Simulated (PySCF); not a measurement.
# Spinor energies of Ac⁷⁸⁺ (actinium, charge +78)

Start: [Ne] 3s1; 3s1/2 filled at m_j = +1/2. Calculated with PySCF 2.14 in an uncontracted even-tempered set (17 s from 31 bohr⁻², ratio 2.4; 14 p from 41 bohr⁻², ratio 2.4; 4 d from 130 bohr⁻², ratio 2.6; 4 f from 190 bohr⁻², ratio 2.6): generalised Hartree-Fock with the X2C-1e Hamiltonian and a Gaussian nucleus; one run each with spin-orbit coupling (SO) switched off, then screened by Boettger's factors.

| spinor shell | electrons | ε, spin-free (eV) | ε, screened SO (eV) | weight of nominal j (screened SO) | rms radius, screened SO (bohr) |
| --- | --- | --- | --- | --- | --- |
| 1s1/2 | 2 | -115195.2 | -115148.1 | 1.000 | 0.0161 |
| 2s1/2 | 2 | -27315.4 | -27303.6 | 1.000 | 0.0640 |
| 2p1/2 | 2 | -24183.5 | -26643.7 | 1.000 | 0.0537 |
| 2p3/2 | 4 | -24183.5 | -23294.8 | 1.000 | 0.0624 |
| 3s1/2 | 1 | -11213.1 | -11210.9 | 1.000 | 0.154 |

| quantity | spin-free | screened SO |
| --- | --- | --- |
| E (hartree) | -17165.45339 | -17217.44333 |
| M_J | 1/2 | 1/2 |
| ⟨J²⟩ | 0.750 | 0.750 |
| ⟨L²⟩ | 0.000 | 0.082 |
| ⟨S²⟩ | 0.750 | 0.832 |

Each row is a mean over spinors that exchange with the open shell spreads, by up to 24.023 eV (1s1/2).

Breit and QED terms are absent; they matter most for the inner s and p1/2 levels.

Densities and radii are taken from the X2C orbitals without a picture-change correction, which distorts them close to the nucleus.

Without spin-orbit coupling the j labels of p, d and f shells carry no meaning; the spin-free column gives the mean over the occupied spinors of each nl shell.
